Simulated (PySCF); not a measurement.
Match the calculated data to a structure.

All candidates are C4H9NP2.

| technique | computed result |
| --- | --- |
| Polarisability | 115.5 au [CAM-B3LYP/def2-SVPD] |
| 13C NMR | chemical shifts (computed TMS as zero) by class: 144.0 (1 C), 125.3 (1 C), 48.8 (2 C) ppm [GIAO PBE0/pcSseg-1] |
| 1H NMR | chemical shifts (computed TMS as zero) by class: 7.28 (1 H), 6.36 (1 H), 5.39 (1 H), 3.36 (6 H) ppm [GIAO PBE0/pcSseg-1] |
| Dipole | 2.37 D [CAM-B3LYP/def2-SVPD] |
| UV, strongest line | among the 8 lowest singlet transitions: S8 at 6.11 eV (203 nm, f = 0.188) [TDDFT CAM-B3LYP/def2-SVPD] |
| Rotational structure | rotational constants A, B, C: 4.341, 1.033, 0.856 GHz [GFN2-xTB] |
| NMR, other nuclei | isotropic shieldings of nuclei other than C and H, by class: 136 (1 N), -195 (1 P), 14 (1 P) ppm [GIAO PBE0/pcSseg-1] |
| UV, first state | lowest singlet excitation: 3.50 eV (354 nm, f = 0.166) [TDDFT CAM-B3LYP/def2-SVPD] |

Electronic properties: PySCF, gas phase, density fitting. Levels stand in brackets. Isolated species at its GFN2-xTB geometry (one conformer only). GFN2-xTB frequencies show an imaginary mode (36i cm⁻¹), so this geometry is no minimum at that level. NMR classes are plain means over equivalent atoms (diastereotopic ones count apart unless rotation or inversion swaps them), as if these changed places fast.

Question: Which candidate is it?
A. `CP(CP)CC#N`
B. `C=C/P=P/N(C)C`
C. `N#CCPCCP`

Answer: B. It is `C=C/P=P/N(C)C`. Numbering: `[CH2:1]=[CH:2]/[P:3]=[P:4]/[N:5]([CH3:6])[CH3:7]`. 4 carbons fall into 3 classes; from least to most shielded: alkene CH carbon [C2] (144.0 ppm), terminal =CH2 carbon [C1] (125.3 ppm), N-methyl carbon [C6/C7] (48.8 ppm, 2 C). Hydrogen classes from least to most shielded: 1 H on an alkene CH carbon, C2 (7.28 ppm), 1 H on a terminal =CH2 carbon, C1 (6.36 ppm), 1 H on a terminal =CH2 carbon, C1 (5.39 ppm), 6 H on 2 N-methyl carbons, C6/C7 (3.36 ppm). The other shieldings belong to: 136 ppm, nitrogen bonded to 2 C and P [N5]; -195 ppm, phosphorus bonded to N and P [P4]; 14 ppm, phosphorus bonded to C and P [P3]. S1 is mainly HOMO→LUMO (weight 0.94); the largest Löwdin shares of the orbital it empties are 0.34 on the phosphorus bonded to C and P, 0.19 on the nitrogen bonded to 2 C and P, 0.17 on the phosphorus bonded to N and P and 0.10 on the alkene CH carbon, of the orbital it fills 0.40 on the phosphorus bonded to N and P, 0.27 on the phosphorus bonded to C and P, 0.12 on the nitrogen bonded to 2 C and P and 0.07 on the alkene CH carbon. The optimised geometry has point group C1 and is an asymmetric top.

The others, at the same levels:
- `N#CCPCCP` fails: it has 4 carbon classes against 3; its computed 13C shifts are 123.5 (1 C), 22.5 (1 C), 14.5 (1 C), 11.1 (1 C) ppm, 1H shifts are 3.27 (1 H), 2.74 (2 H), 2.33 (2 H), 2.23 (2 H), 1.98 (2 H) ppm and smallest rotational constant is 0.796 GHz (against 0.856 GHz).
- `CP(CP)CC#N` fails: it has 4 carbon classes against 3; its computed 13C shifts are 121.3 (1 C), 22.0 (1 C), 19.8 (1 C), 17.8 (1 C) ppm, 1H shifts are 3.02 (2 H), 2.13 (2 H), 1.86 (2 H), 1.27 (3 H) ppm and rotational constant A is 2.692 GHz (against 4.341 GHz).

Each candidate is one conformer, not necessarily the lowest. The conformers computed, where there is a choice (atom-mapped SMILES and torsion angles):
- `[CH2:1]=[CH:2]/[P:3]=[P:4]/[N:5]([CH3:6])[CH3:7]`: C1–C2–P3–P4 -38°, P3–P4–N5–C6 -1°
- `[N:1]#[C:2][CH2:3][PH:4][CH2:5][CH2:6][PH2:7]`: C2–C3–P4–C5 54°, C3–P4–C5–C6 -163°, P4–C5–C6–P7 -27°, H–P7–C6–C5 -72°, H–P7–C6–C5 -165°
- `[CH3:1][P:2]([CH2:3][PH2:4])[CH2:5][C:6]#[N:7]`: C1–P2–C3–P4 74°, C1–P2–C5–C6 166°, H–P4–C3–P2 70°, H–P4–C3–P2 163°

Wall times with 16 atoms in the input: PBE0/pcSseg-1 NMR shielding (3 runs), 20 to 98 s each; TDDFT CAM-B3LYP/def2-SVPD, 53 s; TDDFT B3LYP/def2-SVPD (2 runs), 40 s to 1.8 min each. They ran on one thread of Arm Neoverse V1 or Arm Neoverse V2 (where recorded). Each time covers all that its run computed. Some hosts were shared, so the times are rough.
